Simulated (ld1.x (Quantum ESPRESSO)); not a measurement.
**Pseudopotential generation for Mn: TM, PBE, scalar-relativistic.**

Input for ld1.x (Quantum ESPRESSO) 7.5:

```
&input
   title='Mn', zed=25., rel=1, dft='PBE', iswitch=3,
   config='[Ar] 3d5 4s2 4p0',
   nld=3, rlderiv=1.30, eminld=-8.0, emaxld=5.0, deld=0.04
 /
 &inputp
   pseudotype=2, tm=.true., lloc=-1, rcloc=1.05,
   nlcc=.true., new_core_ps=.true., rcore=0.80,
   file_pseudopw='Mn.UPF', file_wfcaegen='ae.wfc', file_wfcncgen='nc.wfc', file_beta='beta', file_chi='chi'
 /
3
3S  1  0   2.00   0.00  1.20  1.20  0.0
3P  2  1   6.00   0.00  0.95  0.95  0.0
3D  3  2   5.00   0.00  0.85  0.85  0.0
 &test
   configts(1)='3s2 3p6 3d5 4s2 4p0'
 /
```

Command:

```bash
ld1.x < Mn.in > Mn.out
```

The program printed (shortened: banner, matrices, multipoles, cross overlaps and the repeated all-electron block are left out):

```
Program LD1 v.7.5
     --------------------------- All-electron run ----------------------------

     Mn
     scalar relativistic calculation

     atomic number is 25.00
     dft =PBE   lsd =0 sic =0 latt =0  beta=0.20 tr2=1.0E-14
     Exchange-correlation= PBE
                           (   1   4   3   4   0   0   0)
     mesh =1187 r(mesh) = 100.09544 a.u. xmin = -7.00 dx = 0.01250
     1 Ry =  13.60569312 eV, c = 137.03599908

     n l     nl                  e(Ry)          e(Ha)          e(eV)
     1 0     1S 1( 2.00)      -472.5632      -236.2816     -6429.5493
     2 0     2S 1( 2.00)       -54.6792       -27.3396      -743.9485
     2 1     2P 1( 6.00)       -46.3180       -23.1590      -630.1890
     3 0     3S 1( 2.00)        -6.3120        -3.1560       -85.8792
     3 1     3P 1( 6.00)        -4.0125        -2.0063       -54.5931
     3 2     3D 1( 5.00)        -0.4977        -0.2488        -6.7709
     4 0     4S 1( 2.00)        -0.3753        -0.1877        -5.1069
     4 1     4P 1( 0.00)        -0.1007        -0.0504        -1.3704

     final scf error:  4.0E-15 reached in  30 iterations

     Etot =   -2316.594182 Ry,   -1158.297091 Ha,  -31518.869530 eV

     Ekin =    2342.158424 Ry,    1171.079212 Ha,   31866.688766 eV
     Encl =   -5530.002709 Ry,   -2765.001355 Ha,  -75239.519833 eV
     Eh   =     975.096519 Ry,     487.548260 Ha,   13266.864008 eV
     Exc  =    -103.846416 Ry,     -51.923208 Ha,   -1412.902472 eV

     normalization and overlap integrals

     s(1S/1S) =  1.000000  <r> =   0.0609  <r2> =    0.0050  r(max) =   0.0400
     s(2S/2S) =  1.000000  <r> =   0.2794  <r2> =    0.0922  r(max) =   0.2331
     s(2P/2P) =  1.000000  <r> =   0.2471  <r2> =    0.0751  r(max) =   0.1885
     s(3S/3S) =  1.000000  <r> =   0.8515  <r2> =    0.8370  r(max) =   0.7361
     s(3P/3P) =  1.000000  <r> =   0.9042  <r2> =    0.9647  r(max) =   0.7547
     s(3D/3D) =  1.000000  <r> =   1.2233  <r2> =    2.0288  r(max) =   0.7642
     s(4S/4S) =  1.000000  <r> =   3.0940  <r2> =   11.1372  r(max) =   2.5058
     s(4P/4P) =  1.000000  <r> =   4.5354  <r2> =   24.7127  r(max) =   3.4251

     ------------------------ End of All-electron run ------------------------

     --------------------- Generating NC pseudopotential ---------------------

      Generating local potential from pseudized AE potential:
      Matching radius rcloc =   1.0500

      Local pseudo, rcloc= 1.058 Estimated cut-off energy=    22.12 Ry

      Computing core charge for nlcc:

       r > 0.80 : true rho core
      Core charge pseudized with two Bessel functions
      Integrated core pseudo-charge :   2.61

      Wfc   3S  rcut= 1.199  Using Troullier-Martins method

      Wfc   3P  rcut= 0.957  Using Troullier-Martins method

      Wfc   3D  rcut= 0.845  Using Troullier-Martins method

     ------------------- End of pseudopotential generation -------------------

     Computing logarithmic derivative in   1.30004
     Computing logarithmic derivative in   1.30004
     Computing the partial wave expansion
     R is outside the sphere for l=    0 j= 0.00
     R is outside the sphere for l=    1 j= 0.00
     R is outside the sphere for l=    2 j= 0.00

     ---------------------- Testing the pseudopotential ----------------------

     Mn
     scalar relativistic calculation

     atomic number is 25.00   valence charge is 15.00
     dft =PBE   lsd =0 sic =0 latt =0  beta=0.20 tr2=1.0E-14
     mesh =1187 r(mesh) = 100.09544 xmin = -7.00 dx = 0.01250

     n l     nl             e AE (Ry)        e PS (Ry)    De AE-PS (Ry)
     1 0     3S   1( 2.00)       -6.31200       -6.31202        0.00001
     2 1     3P   1( 6.00)       -4.01252       -4.01260        0.00009
     3 2     3D   1( 5.00)       -0.49765       -0.49757       -0.00009
     2 0     4S   1( 2.00)       -0.37535       -0.38857        0.01322  !
     3 1     4P   1( 0.00)       -0.10072       -0.10087        0.00014

     eps = 6.6E-15  iter = 20

     Etot =   -2316.594182 Ry,   -1158.297091 Ha,  -31518.869530 eV
     Etotps =  -210.705940 Ry,    -105.352970 Ha,   -2866.800360 eV

     Ekin =     108.031437 Ry,      54.015718 Ha,    1469.842576 eV
     Encl =    -466.572712 Ry,    -233.286356 Ha,   -6348.045133 eV
     Ehrt =     175.281357 Ry,      87.640678 Ha,    2384.824352 eV
     Ecxc =     -25.415626 Ry,     -12.707813 Ha,    -345.797212 eV
     (Ecc =      -1.647897 Ry,      -0.823948 Ha,     -22.420780 eV)
     Epseu=      -2.030396 Ry,      -1.015198 Ha,     -27.624942 eV

     ---------------------- End of pseudopotential test ----------------------
```

ld1.x takes every shell without a wave as core, so the model core holds the 4s electrons as well and exchange and correlation see them twice. This cancels in the reference configuration, but the file is broken for other ones, and its errors say nothing about a proper core correction.

Generation and configuration tests took about 1.1 s on one core of a shared server CPU.
